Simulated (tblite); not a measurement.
Species: C3H5BO2.
Geometry (GFN2-xTB, Å), atoms numbered from 1 in this order:
```
atom  x, y, z in Å
O1     1.2994    0.7375    1.0117
B2     1.0497   -0.1454   -0.0022
O3     2.0958   -0.7925   -0.5573
C4    -0.4053   -0.4245   -0.5311
C5    -1.6073   -0.2904    0.3940
C6    -1.4750    0.6573   -0.4735
H7     0.5245    1.1684    1.3701
H8     2.9407   -0.5604   -0.1688
H9    -0.4972   -1.1506   -1.3378
H10   -2.1221   -0.7576    1.1962
H11   -1.7978    1.5608   -0.9273
```

Level: GFN2-xTB in tblite, geometry and Hessian alike; calculated harmonic values, unscaled, isolated species. This tight-binding method is rough: wavenumbers can miss measured ones by several per cent, in bad cases by 10 to 20. One conformer, not necessarily the lowest.

Harmonic wavenumbers (cm⁻¹): 62.5, 160.8, 205.1, 349.6, 474.7, 546.0, 575.2, 635.7, 653.3, 711.3, 794.8, 801.9, 908.2, 913.6, 961.0, 968.1, 1058.1, 1167.0, 1246.2, 1254.6, 1339.6, 1783.8, 2972.5, 3225.0, 3250.4, 3608.1, 3634.4.

A = 7613, B = 2572, C = 2171 MHz; mass 84.038 u (most abundant isotopes); point group Cs, symmetry number 1.

Task: What is the zero-point energy?

Result: ½Σν̃ = 17131 cm⁻¹ = 48.98 kcal/mol.

Task: What is S at 400 K and 1 bar for an ideal gas of classical rigid rotors and harmonic oscillators?

Result: Translation 40.69, rotation 27.30, vibration 20.20: S = 88.2 cal/(mol K).

Task: And Cp and H(400 K) − H(0)?

Result: Cp = 31.77 cal/(mol K), of which vibrations give 23.82 (their classical limit is 27 R = 53.7); H(400 K) − H(0) = 7.67 kcal/mol without the zero-point energy, 4.49 from vibrations.

Task: How do the functions run with temperature in this model?

Result: 
```
T (K)  S (cal/(mol K))  Cp (cal/(mol K))  H − H(0) (kcal/mol)  G − H(0) (kcal/mol)  ln q(vib)
  100             60.5              12.7                 1.01                -5.04       0.69
  200             71.0              18.7                 2.56               -11.64       1.84
  300             79.9              25.7                 4.79               -19.19       3.13
  500             95.8              36.4                11.09               -36.81       5.94
  800            115.0              44.9                23.43               -68.55      10.13
 1000            125.4              48.3                32.77               -92.61      12.72
```

q(vib) and H(0) count from the zero-point level.

Task: What must be added to the electronic energy to get the Gibbs energy at 400 K and 1 bar?

Result: ZPE + [H(400 K) − H(0)] − T·S = 48.98 + 7.67 − 35.27 = 21.38 kcal/mol.

Task: Which modes carry the vibrational entropy at 400 K?

Result: 62.5 cm⁻¹: 4.96; 160.8 cm⁻¹: 3.10; 205.1 cm⁻¹: 2.64; 349.6 cm⁻¹: 1.66; 474.7 cm⁻¹: 1.15; 546.0 cm⁻¹: 0.94 cal/(mol K); the other 21 give 5.76 together.

Hindered rotation and anharmonicity are outside this model. Other conformers, if any are populated, would add a mixing term that is left out.
